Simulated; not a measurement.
Results of a calculation; reference values are marked as such.
Species: Th LXVIII. Configuration: [Ar] 3d5 (the NIST ground configuration).

Level of theory: scalar-relativistic Kohn-Sham, BLYP, spin-polarised, spherical densities, finite nucleus; open shells are filled with parallel spins first (spin-orbit coupling, left out, can overturn this in heavy ions); Fermi nuclear charge, rms radius 5.7848 fm (a radial shooting solver on a logarithmic mesh with Libxc functionals).

Energy parts (eV):
total: -591454.01
kinetic: 706640.92
electron-nucleus: -1362787.99
Hartree: 72035.93
exchange-correlation: -7342.87

Orbitals (lengths in bohr, moments of r in powers of bohr; <r^-3> diverges for s and p1/2):
1s up: occ. 1; eigenvalue (eV) -114900.8
1s down: occ. 1; eigenvalue (eV) -114900.4
2s up: occ. 1; eigenvalue (eV) -25261.64
2s down: occ. 1; eigenvalue (eV) -25232.01
2p up: occ. 3; eigenvalue (eV) -21960.50; <r^-3> 43720
2p down: occ. 3; eigenvalue (eV) -21935.35; <r^-3> 43830
3s up: occ. 1; eigenvalue (eV) -9526.535
3s down: occ. 1; eigenvalue (eV) -9489.681
3p up: occ. 3; eigenvalue (eV) -8584.223; <r^-3> 11710
3p down: occ. 3; eigenvalue (eV) -8548.174; <r^-3> 11630
3d up: occ. 5; eigenvalue (eV) -7841.229; <r^-3> 1352
3d down: occ. 0; eigenvalue (eV) -7796.013; <r^-3> 1348

The highest occupied level is 3d up at -7841.2 eV. The density falls to 0.001 e/bohr^3 at r = 0.50 bohr. For comparison, the ionisation energy in NIST's Atomic Spectra Database is 7810 eV (theoretical). In exact Kohn-Sham theory the highest level is minus the ionisation energy, but local and semilocal functionals leave it too shallow, through self-interaction and a potential that decays too fast; potentials with the right tail come closer. The spin density at the nucleus is -285.3 e/bohr^3 (1s -43.3, 2s -763.9, 3s 521.9). Summed over all electrons, <r^2> = 0.3360 bohr^2, which gives a Langevin (diamagnetic) susceptibility term of -0.266 x 10^-6 cm^3/mol. The electron density at the nucleus is 5.696e+06 e/bohr^3 (large components only). Spin moment in Bohr magnetons: 5.

The run behind this took 0.13 s of wall time on one thread (processor not recorded).
